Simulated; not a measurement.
Results of a calculation; reference values are marked as such.
The berkelium ion Bk34+, configuration [Kr] 4d10 4f14 5s2 5p1.

Level of theory: scalar-relativistic Kohn-Sham, SCAN, spin-polarised, spherical densities, finite nucleus; open shells are filled with parallel spins first (spin-orbit coupling, left out, can overturn this in heavy ions); meta-GGA in the generalised Kohn-Sham scheme; Fermi nuclear charge, rms radius 5.82 fm (estimated from 0.836 A^(1/3) + 0.57 fm) (a radial shooting solver on a logarithmic mesh with Libxc functionals).

Energy parts (eV):
total: -857478.94
kinetic: 1034036.84
electron-nucleus: -2124058.14
Hartree: 245573.73
exchange-correlation: -13031.38

Orbitals (lengths in bohr, moments of r in powers of bohr; <r^-3> diverges for s and p1/2; r(max) is where P^2 peaks):
| orbital | occ. | eigenvalue (eV) | r(max) | <r^-3> | <r^4> | <r^2> |
|---|---|---|---|---|---|---|
| 1s up | 1 | -133280.5 | 0.007358 | - | 1.471e-07 | 0.0002247 |
| 1s down | 1 | -133280.1 | 0.007358 | - | 1.471e-07 | 0.0002247 |
| 2s up | 1 | -26342.40 | 0.04440 | - | 0.00001955 | 0.003328 |
| 2s down | 1 | -26342.13 | 0.04440 | - | 0.00001955 | 0.003328 |
| 2p up | 3 | -21658.03 | 0.03855 | 59780 | 0.00001884 | 0.003065 |
| 2p down | 3 | -21657.63 | 0.03855 | 59780 | 0.00001884 | 0.003065 |
| 3s up | 1 | -7549.869 | 0.1260 | - | 0.0006829 | 0.02126 |
| 3s down | 1 | -7549.532 | 0.1260 | - | 0.0006828 | 0.02126 |
| 3p up | 3 | -6259.455 | 0.1300 | 14880 | 0.0008485 | 0.02329 |
| 3p down | 3 | -6259.088 | 0.1300 | 14880 | 0.0008484 | 0.02329 |
| 3d up | 5 | -5229.305 | 0.1067 | 1569 | 0.0006593 | 0.01948 |
| 3d down | 5 | -5228.899 | 0.1067 | 1569 | 0.0006593 | 0.01948 |
| 4s up | 1 | -2724.752 | 0.2790 | - | 0.01297 | 0.09562 |
| 4s down | 1 | -2724.360 | 0.2791 | - | 0.01297 | 0.09565 |
| 4p up | 3 | -2297.788 | 0.2998 | 4122 | 0.01807 | 0.1120 |
| 4p down | 3 | -2297.500 | 0.2999 | 4119 | 0.01803 | 0.1120 |
| 4d up | 5 | -1899.734 | 0.3014 | 406.6 | 0.02150 | 0.1195 |
| 4d down | 5 | -1899.225 | 0.3014 | 406.8 | 0.02141 | 0.1194 |
| 4f up | 7 | -1495.122 | 0.2572 | 95.00 | 0.02045 | 0.1106 |
| 4f down | 7 | -1494.402 | 0.2572 | 95.11 | 0.02031 | 0.1104 |
| 5s up | 1 | -1309.053 | 0.5497 | - | 0.1594 | 0.3439 |
| 5s down | 1 | -1303.236 | 0.5488 | - | 0.1586 | 0.3428 |
| 5p up | 1 | -1150.799 | 0.5982 | 1361 | 0.2215 | 0.4045 |

The highest occupied level is 5p up at -1150.8 eV. The density falls to 0.001 e/bohr^3 at r = 1.27 bohr. The electron density at the nucleus is 1.055e+07 e/bohr^3 (large components only). The spin density at the nucleus is -60.0 e/bohr^3 (1s -11.7, 2s 5.8, 3s 22.2, 4s 46.3, 5s -122.6).

Empty levels of this run are not shown, since the potential may be unsettled where no density lies.

Time and hardware: the run behind this took 0.24 s of wall time on one thread (processor not recorded).
